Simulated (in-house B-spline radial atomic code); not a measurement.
Db³⁺: [Xe] 4f13 5d10 5f14 6s2 6p6 6d2 7p1 (an excited or competing configuration)

All numbers are computed (Dirac-Hartree-Fock, average of configuration; Fermi nucleus of rms radius 5.95995 fm) with a B-spline radial code for spherical atoms, not measured.

Z_r = [3n² - l(l+1)]/(2<r>); Z_e = n√(-2ε); the last column is Slater's effective charge. Values are occupation-weighted means over j. An effective charge above Z reflects the relativistic contraction of the inner shells.

```csv
shell,electrons,ε (eV),<r> (bohr),Z_r,Z_e,Slater
1s,2,-162110,0.01106,135.62,109.15,104.70
2s,2,-32215,0.04546,131.98,97.32,100.85
2p,6,-26157,0.04407,113.44,87.69,100.85
3s,2,-8619.2,0.1194,113.08,75.51,93.75
3p,6,-6939.6,0.1256,99.55,67.75,93.75
3d,10,-5419.3,0.1174,89.46,59.87,83.85
4s,2,-2460.5,0.2564,93.62,53.79,77.25
4p,6,-1897.2,0.2787,82.51,47.23,77.25
4d,10,-1328.4,0.2908,72.21,39.52,65.85
4f,13,-829.18,0.2803,64.22,31.23,54.80
5s,2,-641.9,0.5164,72.62,34.34,48.20
5p,6,-452.66,0.5815,62.77,28.84,48.20
5d,10,-250.75,0.6703,51.47,21.46,34.85
6s,2,-134.77,1.106,48.85,18.88,16.35
6p,6,-82.807,1.343,39.46,14.80,16.35
5f,14,-73.951,0.8525,36.95,11.66,23.45
6d,2,-36.814,1.93,26.42,9.87,5.65
7p,1,-24.121,3.345,21.67,9.32,5.50
```

The least bound orbital is 7p3/2 at -23.02 eV, and it is also the most diffuse (<r> = 3.494 bohr). The part-filled 4f shell lies below the filled 5f shell in orbital energy.

Spin-orbit splittings of the orbital energies (j = l + 1/2 above j = l - 1/2 when positive): 2p 7577 eV, 3p 1820 eV, 3d 332.8 eV, 4p 513.2 eV, 4d 88.87 eV, 4f 25.18 eV, 5p 139.2 eV, 5d 21.09 eV, 6p 26.89 eV, 5f 3.84 eV, 6d 1.604 eV, 7p 3.294 eV.

For the 1s electron the small component carries 17.5 % of the norm, the zero-frequency Breit interaction raises the level by 822.9 eV, self-energy by 616.3 eV, and vacuum polarisation lowers it by 191 eV.

Timing: the calculation behind this took 3 s on one thread (processor not recorded).
